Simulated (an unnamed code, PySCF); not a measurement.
C2H14Si4, SMILES [SiH3]C([SiH3])C([SiH3])[SiH3]. Atoms are numbered in the order given.

```xyz
20

Si    -0.6393    -2.1546     0.9189
C      0.4221    -0.6549     0.4824
Si     1.4045    -1.0054    -1.0933
C     -0.4221     0.6549     0.4824
Si     0.6393     2.1546     0.9190
Si    -1.4045     1.0054    -1.0933
H      0.2146    -3.3704     1.0638
H     -1.6625    -2.4111    -0.1354
H     -1.3454    -1.8939     2.2098
H      1.1792    -0.6162     1.2911
H      2.2918    -2.1789    -0.8447
H      0.4744    -1.3404    -2.2121
H      2.2403     0.1596    -1.5023
H     -1.1792     0.6162     1.2911
H     -0.2146     3.3704     1.0638
H      1.3454     1.8939     2.2098
H      1.6625     2.4111    -0.1354
H     -0.4744     1.3404    -2.2121
H     -2.2403    -0.1596    -1.5023
H     -2.2918     2.1789    -0.8447
```
Charge 0, spin multiplicity 1.

Geometry optimised at ωB97X-D3(BJ)/def2-SVP. One conformer was computed; it need not be the lowest.

Two levels are set side by side: PBE-D3(BJ)/def2-SVP (unnamed code) and ωB97X-D3(BJ)/def2-SVP (PySCF). Each level has its own optimised geometry; the coordinates shown are those of the second. Frequencies come from the Hessian of PySCF at each geometry. Differences are taken from unrounded values.

| quantity | ωB97X-D3(BJ) |
|---|---|
| mean bond length (Å) | 1.539 |
| bond Si1–C2 (Å) | 1.888 |
| bond C2–Si3 (Å) | 1.890 |
| bond C2–C4 (Å) | 1.558 |
| bond C4–Si5 (Å) | 1.888 |
| bond C4–Si6 (Å) | 1.890 |
| bond Si1–H7 (Å) | 1.493 |
| bond Si1–H8 (Å) | 1.491 |
| bond Si1–H9 (Å) | 1.494 |
| bond C2–H10 (Å) | 1.108 |
| bond Si3–H11 (Å) | 1.492 |
| bond Si3–H12 (Å) | 1.493 |
| bond Si3–H13 (Å) | 1.491 |
| bond C4–H14 (Å) | 1.108 |
| bond Si5–H15 (Å) | 1.493 |
| bond Si5–H16 (Å) | 1.494 |
| bond Si5–H17 (Å) | 1.491 |
| highest harmonic wavenumber (cm⁻¹) | 3042 |
| mean harmonic wavenumber (cm⁻¹) | 1117 |
| zero-point energy (kcal/mol) | 86.24 |

Q: What does PBE-D3(BJ) give, and how far is it from ωB97X-D3(BJ)? (Estimate from the structure and the level; the computed values follow.)

A: 
```
quantity                            PBE-D3(BJ)  PBE-D3(BJ) minus ωB97X-D3(BJ)
----------------------------------  ----------  -----------------------------
mean bond length (Å)                     1.552                          0.013
bond Si1–C2 (Å)                          1.908                          0.020
bond C2–Si3 (Å)                          1.909                          0.019
bond C2–C4 (Å)                           1.562                          0.004
bond C4–Si5 (Å)                          1.908                          0.020
bond C4–Si6 (Å)                          1.909                          0.019
bond Si1–H7 (Å)                          1.505                          0.012
bond Si1–H8 (Å)                          1.504                          0.012
bond Si1–H9 (Å)                          1.507                          0.013
bond C2–H10 (Å)                          1.117                          0.009
bond Si3–H11 (Å)                         1.504                          0.012
bond Si3–H12 (Å)                         1.505                          0.012
bond Si3–H13 (Å)                         1.504                          0.013
bond C4–H14 (Å)                          1.117                          0.009
bond Si5–H15 (Å)                         1.505                          0.012
bond Si5–H16 (Å)                         1.507                          0.013
bond Si5–H17 (Å)                         1.504                          0.012
highest harmonic wavenumber (cm⁻¹)        2930                           -113
mean harmonic wavenumber (cm⁻¹)           1063                            -54
zero-point energy (kcal/mol)             82.08                          -4.16
```

Exact exchange shortens and stiffens bonds; PBE has none. Differences between two approximate levels are no errors against the true value.
